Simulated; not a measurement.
Total energies of C8H16, SMILES `C[C@@H]1CCC[C@@H](C)C1`.

```xyz
24

C     1.513   -1.594   -0.764
C     0.462   -0.622   -1.285
C     0.970    0.821   -1.308
C     1.086    1.422    0.086
C    -0.233    1.323    0.839
C    -0.744   -0.111    0.911
C    -2.077   -0.192    1.634
C    -0.843   -0.701   -0.493
H     2.418   -1.554   -1.376
H     1.805   -1.378    0.266
H     1.139   -2.621   -0.788
H     0.240   -0.912   -2.318
H     0.270    1.430   -1.894
H     1.933    0.869   -1.826
H     1.868    0.904    0.654
H     1.404    2.467    0.016
H    -0.129    1.734    1.849
H    -0.988    1.938    0.330
H    -0.013   -0.699    1.483
H    -2.429   -1.224    1.708
H    -2.841    0.382    1.100
H    -2.006    0.212    2.648
H    -1.181   -1.742   -0.435
H    -1.623   -0.153   -1.038
```

Total charge 0; spin multiplicity 1. Geometry: relaxed with PBE0-D4/def2-TZVP. Basis def2-TZVPP, the Gaussian-basis code of the program.

RPA on PBE orbitals: Hartree–Fock energy of these orbitals -312.31325 Eh, correlation -2.33440 Eh (frozen core).

```json
{"functional": "LDA (SPW92)", "energy without D4 (Eh)": "-311.63580", "D4 term (kJ/mol)": "–"}
{"functional": "PBE", "energy without D4 (Eh)": "-314.16270", "D4 term (kJ/mol)": "-59.4"}
{"functional": "BLYP", "energy without D4 (Eh)": "-314.41075", "D4 term (kJ/mol)": "-129.8"}
{"functional": "B97M-V", "energy without D4 (Eh)": "-314.63527", "D4 term (kJ/mol)": "–"}
{"functional": "r2SCANh", "energy without D4 (Eh)": "-314.41035", "D4 term (kJ/mol)": "-17.1"}
{"functional": "r2SCAN0", "energy without D4 (Eh)": "-314.39973", "D4 term (kJ/mol)": "-18.6"}
{"functional": "HSE06 (plane-wave form)", "energy without D4 (Eh)": "-314.20861", "D4 term (kJ/mol)": "-46.5"}
{"functional": "BHLYP", "energy without D4 (Eh)": "-314.41224", "D4 term (kJ/mol)": "-64.6"}
{"functional": "CAM-B3LYP", "energy without D4 (Eh)": "-314.42876", "D4 term (kJ/mol)": "-50.4"}
{"functional": "LC-ωPBE", "energy without D4 (Eh)": "-314.43164", "D4 term (kJ/mol)": "–"}
{"functional": "ωB97X-V", "energy without D4 (Eh)": "-314.54135", "D4 term (kJ/mol)": "–"}
{"functional": "ωB97M-V", "energy without D4 (Eh)": "-314.44111", "D4 term (kJ/mol)": "–"}
{"functional": "B2PLYP", "energy without D4 (Eh)": "-314.30933", "D4 term (kJ/mol)": "–"}
{"functional": "PBE-QIDH", "energy without D4 (Eh)": "-314.19479", "D4 term (kJ/mol)": "–"}
```

Q: Give the same for revPBE, r2SCAN, PBE0, B3LYP. (Estimate.)

A: The calculation gave: 
```tsv
functional	energy without D4 (Eh)	D4 term (kJ/mol)
revPBE	-314.50565	-194.7
r2SCAN	-314.41843	-16.4
PBE0	-314.22898	-50.4
B3LYP	-314.62802	-93.3
```

B3LYP takes the VWN-RPA correlation (the form of Gaussian; ORCA's B3LYP/G). HSE06 is the plane-wave form, built on full-range PBE exchange. The double hybrids freeze the cores in their second-order part.

LC-ωPBE has ω = 0.4 bohr⁻¹.

Wall times of runs on this molecule (24 atoms): LC-wPBE/def2-TZVPP single point, 3.4 s; wB97X-V/def2-TZVPP single point, 3.5 s; wB97M-V/def2-TZVPP single point, 4.9 s; PBE0-D4/def2-TZVPP single point, 9 s; B97M-V/def2-TZVPP single point, 11 s; PBE0-D4/def2-TZVP relaxation, 35 s. They ran on one NVIDIA H100 GPU, with 4 threads of AMD EPYC 7R13. The hosts and some GPUs were shared, and the program was a development build.
